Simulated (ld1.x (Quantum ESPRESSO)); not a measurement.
**Pseudopotential generation for rhodium: TM, LDA (PZ), fully relativistic.**

The input file (ld1.x (Quantum ESPRESSO) 7.5):

```
&input
   title='Rh', zed=45., rel=2, dft='PZ', iswitch=3,
   config='[Kr] 4d8.5 5s0.5 5p0', rel_dist='average',
   nld=5, rlderiv=2.05, eminld=-8.0, emaxld=5.0, deld=0.04
 /
 &inputp
   pseudotype=2, tm=.true., lloc=1,
   nlcc=.true., new_core_ps=.true., rcore=0.55,
   file_pseudopw='Rh.UPF', file_wfcaegen='ae.wfc', file_wfcncgen='nc.wfc', file_beta='beta', file_chi='chi'
 /
3
4S  1  0   2.00   0.00  0.95  0.95  0.0
4D  3  2   8.50   0.00  1.90  1.90  0.0
4P  2  1   6.00   0.00  1.55  1.55  0.0
 &test
   configts(1)='4s2 4p6 4d8.5 5s0.5 5p0'
 /
```

Command:

```bash
ld1.x < Rh.in > Rh.out
```

Resulting log (shortened: banner, matrices, multipoles, cross overlaps and the repeated all-electron block are left out):

```
Program LD1 v.7.5
     --------------------------- All-electron run ----------------------------

     Rh
     dirac relativistic calculation

     atomic number is 45.00
     dft =PZ   lsd =0 sic =0 latt =0  beta=0.20 tr2=1.0E-14
     Exchange-correlation= PZ
                           (   1   1   0   0   0   0   0)
     mesh =1233 r(mesh) =  98.82371 a.u. xmin = -7.00 dx = 0.01250
     1 Ry =  13.60569312 eV, c = 137.03599908

     n l j   nl                  e(Ry)          e(Ha)          e(eV)
     Spin orbit split results
     1 0 0.5 1S 1( 2.00)     -1690.0999      -845.0500    -22994.9811
     2 0 0.5 2S 1( 2.00)      -244.9231      -122.4615     -3332.3485
     2 1 0.5 2P 1( 2.00)      -226.9046      -113.4523     -3087.1939
     2 1 1.5 2P 1( 4.00)      -216.2920      -108.1460     -2942.8020
     3 0 0.5 3S 1( 2.00)       -43.6312       -21.8156      -593.6328
     3 1 0.5 3P 1( 2.00)       -36.5719       -18.2859      -497.5858
     3 1 1.5 3P 1( 4.00)       -34.7454       -17.3727      -472.7355
     4 0 0.5 4S 1( 2.00)        -5.9479        -2.9740       -80.9260
     4 1 0.5 4P 1( 2.00)        -3.7995        -1.8997       -51.6943
     4 1 1.5 4P 1( 4.00)        -3.5097        -1.7549       -47.7526
     3 2 1.5 3D 1( 4.00)       -22.1970       -11.0985      -302.0057
     3 2 2.5 3D 1( 6.00)       -21.8364       -10.9182      -297.0996
     4 2 1.5 4D 1( 3.40)        -0.3803        -0.1901        -5.1741
     4 2 2.5 4D 1( 5.10)        -0.3524        -0.1762        -4.7952
     5 0 0.5 5S 1( 0.50)        -0.3026        -0.1513        -4.1167
     5 1 0.5 5P 1( 0.00)        -0.0589        -0.0294        -0.8010
     5 1 1.5 5P 1( 0.00)        -0.0511        -0.0256        -0.6954
     Averaged results
     1 0     1S 1( 2.00)     -1690.0999      -845.0500    -22994.9811
     2 0     2S 1( 2.00)      -244.9231      -122.4615     -3332.3485
     2 1     2P 1( 6.00)      -219.8295      -109.9147     -2990.9327
     3 0     3S 1( 2.00)       -43.6312       -21.8156      -593.6328
     3 1     3P 1( 6.00)       -35.3542       -17.6771      -481.0190
     4 0     4S 1( 2.00)        -5.9479        -2.9740       -80.9260
     4 1     4P 1( 6.00)        -3.6063        -1.8032       -49.0665
     3 2     3D 1(10.00)       -21.9807       -10.9903      -299.0621
     4 2     4D 1( 8.50)        -0.3636        -0.1818        -4.9468
     5 0     5S 1( 0.50)        -0.3026        -0.1513        -4.1167
     5 1     5P 1( 0.00)        -0.0537        -0.0269        -0.7306

     final scf error:  5.9E-15 reached in  31 iterations

     Etot =   -9560.861259 Ry,   -4780.430630 Ha, -130082.144287 eV

     Ekin =    9964.891120 Ry,    4982.445560 Ha,  135579.250582 eV
     Encl =  -23160.681560 Ry,  -11580.340780 Ha, -315117.125820 eV
     Eh   =    3903.314037 Ry,    1951.657019 Ha,   53107.292953 eV
     Exc  =    -268.384857 Ry,    -134.192428 Ha,   -3651.562002 eV

     normalization and overlap integrals

     s(1S/1S) =  1.000000  <r> =   0.0327  <r2> =    0.0014  r(max) =   0.0211
     s(2S/2S) =  1.000000  <r> =   0.1417  <r2> =    0.0237  r(max) =   0.1201
     s(2P/2P) =  1.000000  <r> =   0.1204  <r2> =    0.0178  r(max) =   0.0936
     s(2P/2P) =  1.000000  <r> =   0.1252  <r2> =    0.0191  r(max) =   0.0971
     s(3S/3S) =  1.000000  <r> =   0.3912  <r2> =    0.1753  r(max) =   0.3520
     s(3P/3P) =  1.000000  <r> =   0.3835  <r2> =    0.1712  r(max) =   0.3390
     s(3P/3P) =  1.000000  <r> =   0.3944  <r2> =    0.1808  r(max) =   0.3476
     s(4S/4S) =  1.000000  <r> =   0.9804  <r2> =    1.0913  r(max) =   0.8766
     s(4P/4P) =  1.000000  <r> =   1.0619  <r2> =    1.2961  r(max) =   0.9216
     s(4P/4P) =  1.000000  <r> =   1.0943  <r2> =    1.3774  r(max) =   0.9568
     s(3D/3D) =  1.000000  <r> =   0.3686  <r2> =    0.1626  r(max) =   0.2882
     s(3D/3D) =  1.000000  <r> =   0.3721  <r2> =    0.1655  r(max) =   0.2918
     s(4D/4D) =  1.000000  <r> =   1.6254  <r2> =    3.3444  r(max) =   1.1541
     s(4D/4D) =  1.000000  <r> =   1.6578  <r2> =    3.4926  r(max) =   1.1541
     s(5S/5S) =  1.000000  <r> =   3.3396  <r2> =   12.9561  r(max) =   2.6667
     s(5P/5P) =  1.000000  <r> =   5.1756  <r2> =   32.5432  r(max) =   3.8318
     s(5P/5P) =  1.000000  <r> =   5.4200  <r2> =   35.7675  r(max) =   3.9782

     ------------------------ End of All-electron run ------------------------

     --------------------- Generating NC pseudopotential ---------------------

      Generating local pot.: lloc=1, j= 0.50, matching radius rcloc =   1.5500

      Generating local pot.: lloc=1, j= 1.50, matching radius rcloc =   1.5500

      Computing core charge for nlcc:

       r > 0.55 : true rho core
      Core charge pseudized with two Bessel functions
      Integrated core pseudo-charge :  20.94

     Fully relativistic calculation: |psi|^2

     Wfc 4S LC norm =  0.99961924 SC norm =  0.00038061 missing  0.00000015

     Wfc 4D LC norm =  0.99984016 SC norm =  0.00015981 missing  0.00000003

     Wfc 4D LC norm =  0.99984503 SC norm =  0.00014919 missing  0.00000579

      Wfc   4S  rcut= 0.945  Using Troullier-Martins method

      Wfc   4D  rcut= 1.903  Using Troullier-Martins method

      Wfc   4D  rcut= 1.903  Using Troullier-Martins method

     ------------------- End of pseudopotential generation -------------------

     Computing logarithmic derivative in   2.03828
     Computing logarithmic derivative in   2.03828
     Computing the partial wave expansion
     R is outside the sphere for l=    0 j= 0.50
       no projector for channel:   1
       no projector for channel:   1
     R is outside the sphere for l=    2 j= 1.50
     R is outside the sphere for l=    2 j= 2.50

     ---------------------- Testing the pseudopotential ----------------------

     Rh
     dirac relativistic calculation

     atomic number is 45.00   valence charge is 17.00
     dft =PZ   lsd =0 sic =0 latt =0  beta=0.20 tr2=1.0E-14
     mesh =1233 r(mesh) =  98.82371 xmin = -7.00 dx = 0.01250

     n l  j  nl             e AE (Ry)       e PS (Ry)    De AE-PS (Ry)
     1 0 0.5 4S   1( 2.00)       -5.94795       -5.94810        0.00015
     2 1 0.5 4P   1( 2.00)       -3.79946       -3.60360       -0.19586  !
     2 1 1.5 4P   1( 4.00)       -3.50975       -3.60360        0.09385  !
     3 2 1.5 4D   1( 3.40)       -0.38029       -0.38029       -0.00000
     3 2 2.5 4D   1( 5.10)       -0.35244       -0.35245        0.00001
     2 0 0.5 5S   1( 0.50)       -0.30257       -0.31263        0.01006  !
     3 1 0.5 5P   1( 0.00)       -0.05887       -0.05684       -0.00204
     3 1 1.5 5P   1( 0.00)       -0.05111       -0.05684        0.00572  !

     eps = 4.3E-15  iter = 15

     Etot =   -9560.861259 Ry,   -4780.430630 Ha, -130082.144287 eV
     Etotps =  -321.177912 Ry,    -160.588956 Ha,   -4369.848110 eV

     Ekin =      78.321920 Ry,      39.160960 Ha,    1065.624015 eV
     Encl =    -461.678537 Ry,    -230.839268 Ha,   -6281.456492 eV
     Ehrt =     190.493592 Ry,      95.246796 Ha,    2591.797356 eV
     Ecxc =    -126.031653 Ry,     -63.015826 Ha,   -1714.747991 eV
     (Ecc =     -99.712110 Ry,     -49.856055 Ha,   -1356.652376 eV)
     Epseu=      -2.283235 Ry,      -1.141618 Ha,     -31.064997 eV

     ---------------------- End of pseudopotential test ----------------------
```

A Bessel basis up to 400 Ry misses an occupied level by 2.56 Ry, so cutoffs and ghosts were not judged. The potential misses its own reference levels by up to 2.7 eV, so it is not fit for use. ld1.x takes every shell without a wave as core, so the model core holds the 5s electrons as well and exchange and correlation see them twice. This cancels in the reference configuration, but the file is broken for other ones, and its errors say nothing about a proper core correction.

Generation and configuration tests took about 1.5 s on one core of a shared server CPU.
